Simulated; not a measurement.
Task: Charge is removed step by step from the 6p down level of neutral francium, starting from [Hg] 6p(up 3, down 3) 7s1. Code: a radial shooting solver on a logarithmic mesh with Libxc functionals. Model: scalar-relativistic Kohn-Sham, PBE, spin-polarised, spherical densities, finite nucleus; open shells are filled with parallel spins first (spin-orbit coupling, left out, can overturn this in heavy ions); Fermi nuclear charge, rms radius 5.6951 fm. At the starting occupation the eigenvalue is -12.116 eV. Estimate the energy to remove one whole electron from this level, the eigenvalue at the end, and how far E(n) bends from a straight line.

Result: Delta-SCF 15.993 eV; final eigenvalue -20.068 eV; the deviation from the straight line is -0.996 eV at 0.5 electron removed, the largest on the grid computed. Slater's transition state (half an electron removed) gives 15.959 eV. Integrating minus the eigenvalue over the occupation (Janak's theorem) gives 16.003 eV. In this scalar-relativistic scheme the density is built from large components alone, so the theorem holds only approximately. The mean slope of the eigenvalue, de/dn, is 7.95 eV per electron.

Cost: 9 timed runs behind this needed 0.4 to 0.41 s of wall time each (median 0.41 s), on one thread (processor not recorded).
